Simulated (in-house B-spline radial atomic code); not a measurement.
Radial electron density of At⁵⁺, [Xe] 4f14 5d10 6s1 6p1. Computed with an all-electron radial atomic-structure program (B-spline basis): Dirac-Hartree-Fock, average of configuration, Fermi nucleus of rms radius 5.53912 fm.

Columns: r (bohr), 4πr²n(r) (electrons per bohr), bar.

```
0.000366    3.413 #
0.000457      4.8 #
0.000569    6.681 ##
 0.00071    9.271 ###
0.000886    12.77 ###
 0.00111    17.55 #####
 0.00138    23.63 ######
 0.00172    31.54 #########
 0.00214    41.39 ###########
 0.00267    53.55 ###############
 0.00334    67.91 ###################
 0.00416    83.41 #######################
 0.00519     99.2 ###########################
 0.00647    113.2 ###############################
 0.00807    123.1 ##################################
  0.0101    126.8 ###################################
  0.0126    123.8 ##################################
  0.0157    116.8 ################################
  0.0195    111.8 ##############################
  0.0244    115.8 ################################
  0.0304    131.5 ####################################
  0.0379    151.7 #########################################
  0.0473    161.3 ############################################
   0.059    150.9 #########################################
  0.0736    132.4 ####################################
  0.0918    130.5 ####################################
   0.114    147.4 ########################################
   0.143    150.3 #########################################
   0.178    119.4 #################################
   0.222     90.5 #########################
   0.277    96.47 ##########################
   0.346    105.3 #############################
   0.431    81.68 ######################
   0.538    47.55 #############
    0.67    32.21 #########
   0.836    27.99 ########
    1.04    20.84 ######
     1.3    11.51 ###
    1.62     5.27 #
    2.02    2.246 #
    2.52   0.8491 
    3.15   0.2253 
    3.93  0.03426 
     4.9  0.00246 
    6.11 6.771e-05 
    7.62 5.61e-07
```

On this grid the curve has 4 maxima, near 0.0101, 0.0473, 0.143, 0.346 bohr.

The 6s1/2 radial function P(r) = rR(r), positive near the nucleus, with its small component Q(r) (sign convention: Q ≈ (P' + κP/r)/2c):

```csv
r (bohr),P,Q
0.000235,0.01586,-0.004958
0.000366,0.02234,-0.007431
0.000569,0.03107,-0.01069
0.000886,0.04268,-0.01505
0.00138,0.05747,-0.02075
0.00214,0.07482,-0.02787
0.00334,0.09289,-0.03636
0.00519,0.1053,-0.04495
0.00807,0.1007,-0.05111
0.0126,0.06125,-0.05009
0.0195,-0.02278,-0.03637
0.0304,-0.1285,-0.00804
0.0473,-0.153,0.0221
0.0736,0.01624,0.02705
0.114,0.2253,-0.001699
0.178,0.03246,-0.02055
0.277,-0.3265,0.002347
0.431,0.07518,0.0131
0.67,0.4891,-0.004733
1.04,-0.2498,-0.007297
1.62,-0.901,0.00165
2.52,-0.5116,0.002759
3.93,-0.07253,0.0004895
6.11,-0.001573,1.17e-05
```

The run behind this took 1.6 s of wall time on one thread (processor not recorded).
